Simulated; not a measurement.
The structure below was handed to an optimiser as a first guess. Ge2H3Si, drawn as [SiH]1=[Ge][GeH2]1.

```xyz
6

Ge    -0.9983    -0.2196     0.0320
Ge     0.5742     1.8041    -0.2701
Si     1.2873    -0.2489     0.0537
H     -1.7103    -0.5349    -1.2851
H     -1.8170    -0.0615     1.3295
H      2.6641    -0.7391     0.1400
```
Charge 0, spin multiplicity 2.

Calculation: PBE0/def2-TZVP, unrestricted.

After 20 energy evaluations the energy has fallen by 13.4 kcal/mol and the intended bonds are there. The end point (C1): minimum.

Final geometry:
```xyz
6

Ge    -0.8499    -0.2672     0.0481
Ge     0.5940     2.0910    -0.1273
Si     1.3790    -0.0213     0.4105
H     -1.5321    -0.9917    -1.1277
H     -1.8964     0.1484     1.0911
H      2.3054    -0.9591    -0.2946
```

Another start of this set ends 6.33 kcal/mol lower at this level (bonds 1 Ge–Ge, 1 Ge–H, 2 Ge–Si, 2 H–Si; C1). At the end point <S²> = 0.76. Bonds are judged by distance (1.2 times the sum of covalent radii, 1.32 for bridging hydrogen, 1.5 where pieces are held stiffly; atoms across a flat four-ring of two O, N, S or halogen bridges, and doubly bridged s-block atoms, are not joined).
